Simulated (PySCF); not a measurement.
Bonds: Sn1-C3, Sn1-C7, Sn1-N11, N11-C12, C12-C13. Sn1 carries H2; C3 carries H4, H5, H6; C7 carries H8, H9, H10; N11 carries H14; C12 carries H15, H16; C13 carries H17, H18, H19.

- structure optimised with PBE0-D3(BJ)/def2-SVP
- shieldings: GIAO KT2/pcSseg-1 (def2-TZVP on Sn)
- code: PySCF
- single conformer, scalar relativity only through the core potential, gas phase, rapidly exchanging positions averaged

δ = σ(ref) − σ, references computed at the same level: TMS for 13C (σref 183.22), 1H (σref 31.18); NH3 for 15N (σref 264.30).

```csv
atoms,nucleus,count,δ (ppm)
C12,13C,1,47.6
H2,1H,1,5.95
H17/H18/H19,1H,3,1.01
N11,15N,1,?
H4/H5/H6/H8/H9/H10,1H,6,0.24
H14,1H,1,-0.12
C13,13C,1,?
C3/C7,13C,2,?
H15/H16,1H,2,3.02
```

Task: Fill in the missing shifts.

Result: 
- C13: 25.1 ppm, carbon bonded to C, 3 H
- C3/C7: -7.4 ppm, carbon bonded to Sn, 3 H
- N11: 51.8 ppm, nitrogen bonded to C, Sn, H

Sn is described by an effective core potential, so it has no shielding of its own here; spin–orbit effects on the atoms bonded to it, which can be large, are absent, and the values of these neighbours are rough. Exchangeable OH/NH protons stand at their gas-phase positions; hydrogen bonding in a real sample shifts them, mostly to higher δ. Shifts are as computed, not scaled to solution data. Of 1211 compounds with measured shifts, 218 miss one by over three times the rms of a fit or turn the order of signals round; such compounds aren't used in these exercises. Experimental scales use liquid or dissolved standards, which lie at an offset from isolated NH3 (liquid NH3: subtract about 20 ppm).

Run time: the KT2/pcSseg-1 Sn:def2-TZVP NMR shielding run behind this (19 atoms in its input) took 2.2 min (wall time) on one thread of Intel Xeon at 2.5 GHz, with a peak memory of 1.1 GiB. The host was shared with other jobs.
